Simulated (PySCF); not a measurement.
Al2H6, neutral, multiplicity 1.

```xyz
8

Al     0.0000     0.0000     1.2991
Al     0.0000     0.0000    -1.2991
H     -1.1580     0.0000     0.0000
H      0.0000     1.4192     1.9874
H      0.0000    -1.4192     1.9874
H      1.1580     0.0000     0.0000
H      0.0000     1.4192    -1.9874
H      0.0000    -1.4192    -1.9874
```

Geometry: PBE0-D3(BJ)/def2-TZVP. The isomer is the one that the SMILES or the coordinates give; other isomers of the formula were not compared.

These are PBE0/pcSseg-2 (PySCF) values and carry that method's errors. Non-relativistic, no solvent.

**Question.** Give the absolute GIAO shielding of each atom: isotropic value and principal components (ppm). (The exact figures need the calculation; the answer reports its results.)

**Answer.** 
| atom | σ(iso) | σ11 | σ22 | σ33 | span |
|---|---|---|---|---|---|
| Al1 | 421.4 | 361.3 | 415.4 | 487.4 | 126.1 |
| Al2 | 421.4 | 361.3 | 415.4 | 487.4 | 126.1 |
| H3 | 28.6 | 27.0 | 28.9 | 30.0 | 3.0 |
| H4 | 27.0 | 24.6 | 25.0 | 31.3 | 6.8 |
| H5 | 27.0 | 24.6 | 25.0 | 31.3 | 6.8 |
| H6 | 28.6 | 27.0 | 28.9 | 30.0 | 3.0 |
| H7 | 27.0 | 24.6 | 25.0 | 31.3 | 6.8 |
| H8 | 27.0 | 24.6 | 25.0 | 31.3 | 6.8 |
